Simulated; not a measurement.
Consider the formal hydrolysis of the As–O bond: `CO[AsH][SiH3]` + H₂O → `O[AsH][SiH3]` + CH₃OH.

Isolated molecules relaxed with PBE0-D4/def2-TZVP; ΔE leaves out vibrations. CBS: MP2 limit from def2 TZ/QZ plus the TZ coupled-cluster correction, frozen cores. This one scheme is used for every species. DFT in def2-TZVPP. HSE06 is defined as in plane-wave codes. For As outer-core shells are correlated without core-valence functions, which leaves a few kJ/mol of doubt a bond. Scalar relativity is left out up to krypton. Each species was taken in one conformer, which may not be the lowest.

`CO[AsH][SiH3]`:

Cartesian coordinates in Å:
```
C 0.199 -1.719 1.370
O -0.193 -0.521 0.740
As 0.260 -0.396 -1.007
Si -0.579 1.815 -1.193
H -0.269 -1.736 2.357
H 1.288 -1.771 1.502
H -0.126 -2.607 0.814
H 1.692 0.135 -0.811
H -2.063 1.767 -1.218
H -0.121 2.669 -0.069
H -0.088 2.365 -2.485
```

H₂O:

Cartesian coordinates in Å:
```
O 0.087 0.188 -0.330
H -0.333 0.548 0.454
H 0.247 -0.736 -0.124
```

`O[AsH][SiH3]`:

Cartesian coordinates in Å:
```
O -0.814 -1.395 -1.077
As 0.090 -1.220 0.486
Si 0.534 1.093 0.199
H -0.623 -2.268 -1.428
H -1.128 -0.920 1.364
H 0.967 1.637 1.515
H -0.666 1.823 -0.280
H 1.640 1.250 -0.780
```

CH₃OH:

Cartesian coordinates in Å:
```
C -0.055 -0.018 0.351
O 0.623 0.306 -0.841
H 0.563 0.337 1.177
H -0.196 -1.099 0.472
H -1.033 0.473 0.423
H 0.098 0.000 -1.583
```

```tsv
level	ΔE (kJ/mol)	difference from CCSD(T)/CBS
PBE-D4	4.7	-4.0
r2SCAN-D4	4.3	-4.4
B97M-V	4.3	-4.4
PBE-QIDH	4.9	-3.8
revPBE	-1.1	-9.8
BLYP	-0.5	-9.2
PBE0	1.1	-7.6
HSE06	1.1	-7.6
RPA@PBE/def2-TZVPP	6.3	-2.4
CCSD/def2-SVP	3.9	-4.8
CCSD(T)/CBS	8.7	0
```

Largest T1 diagnostic among the species: 0.012.

The D4 term adds +5.8 kJ/mol with B3LYP and +3.3 kJ/mol with PBE0; it sums over pairs of atoms, weighted by their polarisabilities, and B3LYP, whose exchange is more repulsive, gets the larger term. At CCSD(T), def2-SVP lies −3.5 kJ/mol from the extrapolated value and def2-TZVPP −1.3 kJ/mol.

B3LYP here is the variant with VWN-RPA as its local correlation; programs differ in this.

CCSD(T)/CBS has its own doubt, a few kJ/mol and more with outer-core shells, so smaller differences from it don't rank the levels.

Wall times of runs on species here (3 to 11 atoms): PBE-D4/def2-TZVPP single point (4 runs), 0.25 to 5.5 s each on 2 threads; CCSD(T)/def2-SVP single point (4 runs), 0.15 to 20 s each on 2 threads; r2SCAN-D4/def2-TZVPP single point (4 runs), 0.45 to 9.6 s each on 2 threads; CCSD(T)/def2-TZVPP single point (4 runs), 0.3 to 77 s each on 2 threads, plus one NVIDIA H100 GPU for one of the runs; PBE0-D4/def2-TZVP relaxation (4 runs), 0.8 s to 2.6 min each on 2 threads; PBE0-D4/def2-TZVP vibrational analysis (4 runs), 0.8 s to 13 min each on 2 threads. The processor was Arm Neoverse V1 (where recorded). Some hosts and some GPUs were shared, so the times are rough. The program was a development build.
